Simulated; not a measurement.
```yaml
crystal:
  periodic: [false, false, false]
  atoms:
    - {symbol: C, position_ang: [0.109395, -2.075677, -1.361124]}
    - {symbol: C, position_ang: [-0.159114, -0.966848, -0.359038]}
    - {symbol: C, position_ang: [-0.890018, 0.208633, -0.999039]}
    - {symbol: C, position_ang: [-1.141395, 1.332637, -0.004263]}
    - {symbol: C, position_ang: [0.155957, 1.796601, 0.644199]}
    - {symbol: C, position_ang: [0.910006, 0.642282, 1.293183]}
    - {symbol: O, position_ang: [0.257498, 0.184666, 2.468117]}
    - {symbol: C, position_ang: [1.133063, -0.488670, 0.296526]}
    - {symbol: H, position_ang: [-0.818098, -2.439008, -1.811550]}
    - {symbol: H, position_ang: [0.753549, -1.715728, -2.169583]}
    - {symbol: H, position_ang: [0.611127, -2.924782, -0.889980]}
    - {symbol: H, position_ang: [-0.811876, -1.381324, 0.424482]}
    - {symbol: H, position_ang: [-1.832946, -0.132724, -1.438460]}
    - {symbol: H, position_ang: [-0.279317, 0.589301, -1.829014]}
    - {symbol: H, position_ang: [-1.843267, 0.988244, 0.767016]}
    - {symbol: H, position_ang: [-1.636806, 2.174658, -0.495515]}
    - {symbol: H, position_ang: [-0.035722, 2.564916, 1.397792]}
    - {symbol: H, position_ang: [0.799746, 2.246398, -0.120907]}
    - {symbol: H, position_ang: [1.879959, 1.001964, 1.647962]}
    - {symbol: H, position_ang: [-0.608574, -0.150595, 2.222383]}
    - {symbol: H, position_ang: [1.932432, -1.318580, 0.805415]}
    - {symbol: H, position_ang: [1.632432, -1.318580, 0.805415]}
basis:
  gaussian: {orbitals: def2-TZVP}
magnetization: {spin_polarized: true, initial_magnetization: 2}
hamiltonian: {xc: {name: PBE-QIDH}}
output: {forces: true}
```

```sh
$ dft run in.yaml --threads 2 --pin off --events-out ev --progress --plain --max-ram 22528MiB --backend cuda --devices 0, --max-vram 18GiB
```

Shortened log:

```
Functional definition: PBE-QIDH
2304 factors; integrals over basis functions are off by at most 1.0e-3 eV
mean field evaluation 1: about -9480.1695 eV, gradient 4.0e1 eV
mean field evaluation 2: about -9480.4314 eV, gradient 4.0e1 eV
mean field evaluation 4: about -9488.4800 eV, gradient 4.3e0 eV
mean field evaluation 8: about -9488.6439 eV, gradient 6.1e-1 eV
mean field evaluation 16: about -9488.6512 eV, gradient 3.1e-3 eV
mean field -9488.65119552 eV, -348.7014997966 hartree, gradient 5.9e-6 eV, S^2 2.012450; 0 other end points of the search recorded, 0 dependent functions left out
8 core orbitals not correlated: weight in the atoms' cores, before any rotation towards them, 1.000 or more for the frozen orbitals, at most 0.000 for the correlated occupied ones
reference -9488.65121137 eV, -348.7015003791 hartree; 25, 23 occupied and 299, 301 virtual orbitals, 2304 factors
second order -42.59414809 eV of doubles, -0.00000000 eV of singles
Total energy: -9502.84926073 eV, -349.2232690694 hartree
Atom 0 at     0.109395    -2.075677    -1.361124 Å, force     0.100681    -0.195403    -0.186989 eV/Å
Atom 1 at    -0.159114    -0.966848    -0.359038 Å, force     1.137657     0.363658    -0.438991 eV/Å
Atom 2 at    -0.890018     0.208633    -0.999039 Å, force    -0.043787     0.155085    -0.112674 eV/Å
Atom 3 at    -1.141395     1.332637    -0.004263 Å, force    -0.034873    -0.055390     0.047664 eV/Å
Atom 4 at     0.155957     1.796601     0.644199 Å, force     0.078103    -0.017773    -0.080819 eV/Å
Atom 5 at     0.910006     0.642282     1.293183 Å, force     0.801347     0.041240    -0.677629 eV/Å
Atom 6 at     0.257498     0.184666     2.468117 Å, force    -0.025926    -0.296586    -0.328153 eV/Å
Atom 7 at     1.133063    -0.488670     0.296526 Å, force    -9.074396     8.528575    -3.988326 eV/Å
Atom 8 at    -0.818098    -2.439008    -1.811550 Å, force     0.105022     0.063292     0.097069 eV/Å
Atom 9 at     0.753549    -1.715728    -2.169583 Å, force    -0.112704    -0.041180     0.145838 eV/Å
Atom 10 at     0.611127    -2.924782    -0.889980 Å, force    -0.067233     0.097674    -0.079551 eV/Å
Atom 11 at    -0.811876    -1.381324     0.424482 Å, force     0.130731     0.026009     0.116936 eV/Å
Atom 12 at    -1.832946    -0.132724    -1.438460 Å, force     0.007785     0.008986     0.049841 eV/Å
Atom 13 at    -0.279317     0.589301    -1.829014 Å, force    -0.082633    -0.098611     0.151340 eV/Å
Atom 14 at    -1.843267     0.988244     0.767016 Å, force     0.078693     0.033326    -0.088593 eV/Å
Atom 15 at    -1.636806     2.174658    -0.495515 Å, force     0.084506    -0.114273     0.061249 eV/Å
Atom 16 at    -0.035722     2.564916     1.397792 Å, force    -0.002870    -0.069347    -0.032033 eV/Å
Atom 17 at     0.799746     2.246398    -0.120907 Å, force    -0.063244    -0.104101     0.108299 eV/Å
Atom 18 at     1.879959     1.001964     1.647962 Å, force    -0.038102    -0.018942     0.042713 eV/Å
Atom 19 at    -0.608574    -0.150595     2.222383 Å, force     0.129344     0.078754     0.037929 eV/Å
Atom 20 at     1.932432    -1.318580     0.805415 Å, force   120.677013    -3.724663     2.328523 eV/Å
Atom 21 at     1.632432    -1.318580     0.805415 Å, force  -113.785112    -4.660330     2.826356 eV/Å
Dipole moment:    -0.417151     0.158788    -0.393382 e Å
```

**Question.** What is wrong with this run?

**Answer.** One atom was put on top of another. The run converged. The result belongs to that input, not to the molecule as meant.
